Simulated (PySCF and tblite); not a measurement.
**Conformers and averaged properties: C₆H₆N₂O₂, numbered as in [CH3:1][C:2](=[O:3])[O:4][c:5]1[cH:6][cH:7][n:8][n:9][cH:10]1**

The ensemble was built from 90 distance-geometry starts (ETKDG and KDG, MMFF94s, GFN2-xTB) and rests on GFN2-xTB geometries. Free energies are PBE0-D3(BJ)/pcSseg-1 single points with GFN2-xTB rigid-rotor and vibrational terms (modes under about 100 cm⁻¹ blended into free rotors). Symmetry numbers and mirror images are counted. Conformers within 2.5 kcal/mol (GFN2-xTB free energy) were kept, 6 at most. GIAO shieldings: PBE0/pcSseg-1. Shifts are against TMS (¹H), TMS (¹³C), NH3 (¹⁵N) at the same level. (PySCF 2.14, tblite 0.8.)

Torsions listed: O3–C2–O4–C5, C2–O4–C5–C6. Of a mirror pair one member is shown.

| conformer | shape | symmetry | E(GFN2) kcal/mol | E(DFT) kcal/mol | G(298.15 K) kcal/mol | weight % | dipole D |
| --- | --- | --- | --- | --- | --- | --- | --- |
| 1 | 2°, 12° | C1 (pair) | 0.00 | 0.00 | 0.00 | 78.9 | 4.51 |
| 2 | -4°, 160° | C1 (pair) | 0.62 | 0.81 | 0.78 | 21.1 | 5.73 |

Weights (%) against temperature:

```csv
T (K),1,2,S(mix) cal/mol/K
250,82.8,17.2,2.29
298.15,78.9,21.1,2.40
350,75.5,24.5,2.48
```

Averaged shifts at 298.15 K. ¹H: 9.61 (H10, 1H), 9.56 (H7, 1H), 8.38 (H6, 1H), 2.39 (H1, 3H) ppm. ¹³C: 175.1 (C2), 157.2 (C5), 155.9 (C7), 147.4 (C10), 119.2 (C6), 24.8 (C1) ppm. ¹⁵N: 471.9 (N9), 460.6 (N8) ppm.

Coordinates of conformer 1 (Å):

```xyz
16

C     3.042    0.171   -0.220
C     1.614    0.599   -0.041
O     1.250    1.687    0.303
O     0.792   -0.437   -0.334
C    -0.579   -0.366   -0.320
C    -1.359    0.776   -0.244
C    -2.740    0.576   -0.270
N    -3.304   -0.610   -0.361
N    -2.567   -1.678   -0.437
C    -1.258   -1.592   -0.420
H     3.333    0.360   -1.252
H     3.150   -0.891   -0.019
H     3.682    0.757    0.433
H    -0.936    1.764   -0.165
H    -3.420    1.413   -0.214
H    -0.709   -2.520   -0.488
```

Coordinates of conformer 2 (Å):

```xyz
16

C     3.048    0.066   -0.261
C     1.710   -0.554    0.027
O     1.521   -1.677    0.394
O     0.736    0.365   -0.182
C    -0.607    0.092   -0.066
C    -1.454    1.178    0.111
C    -2.814    0.904    0.186
N    -3.304   -0.318    0.091
N    -2.511   -1.326   -0.082
C    -1.205   -1.170   -0.162
H     3.156    0.185   -1.338
H     3.836   -0.582    0.111
H     3.112    1.049    0.197
H    -1.060    2.179    0.183
H    -3.541    1.691    0.326
H    -0.632   -2.073   -0.303
```

Unscaled ¹⁵N shifts at such levels can be off by tens of ppm; differences between conformers or isomers are more reliable. Shifts are unscaled: against experiment ¹³C can be off by 15 ppm or more and ¹H by 0.8 ppm.

Search and properties took 54 s on 1 thread of AMD EPYC 7B13, on a host shared with other jobs (rough), launched as `OMP_NUM_THREADS=1 python ens_run.py task.json out`.


¹⁵N shifts are against a computed isolated NH3 molecule, about 20 ppm from the liquid.

Conformer gaps in pcSseg-1 on xTB geometries can be 2 kcal/mol off for S=O, P=O and other polar bonds.